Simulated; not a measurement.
Q: These are the eigenvalues of the occupied orbitals of an atom or ion with whole-number occupations (Ry). Calculated with a radial shooting solver on a logarithmic mesh with Libxc functionals: scalar-relativistic Kohn-Sham, RPBE, spin-polarised, spherical densities, finite nucleus; Fermi nuclear charge, rms radius of each element as measured or else 0.836 A^(1/3) + 0.57 fm.

orbital  eigenvalue
1s down   -11881.82
1s up     -11881.82
2s up     -2346.644
2s down   -2346.641
2p up     -1839.623
2p down   -1839.620
3s up     -618.2666
3s down   -618.2661
3p up     -481.4912
3p down   -481.4906
3d up     -386.6402
3d down   -386.6384
4s up     -170.9748
4s down   -170.9725
4p up     -126.5699
4p down   -126.5679
4d up     -90.41317
4d down   -90.41066
4f up     -55.05834
4f down   -55.05609
5s up     -42.46920
5s down   -42.46344
5p up     -28.01509
5p down   -28.01075
5d up     -15.31612
5d down   -15.31246
6s up      -8.16243
6s down    -8.12618
6p up      -4.71505
6p down    -4.63487
5f up      -3.72446
5f down    -3.70589
6d up      -2.05054

Which element is it, and in what charge state? The configuration may be excited. Open shells, if any, are filled with parallel spins first.

A: Z = 105, dubnium, charge +3: Db3+ in [Rn] 5f14 6d2. The list shows which subshells hold electrons but not how many an open one holds; the 1s level, -5940.9 hartree, gives Z - s = 109.0 by -(Z - s)^2/2, which with screening and relativity narrows Z to a few neighbours, and the depths of the outer levels then fix element, charge and occupations together.

Run time: the run behind this took 0.49 s of wall time on one thread (processor not recorded).
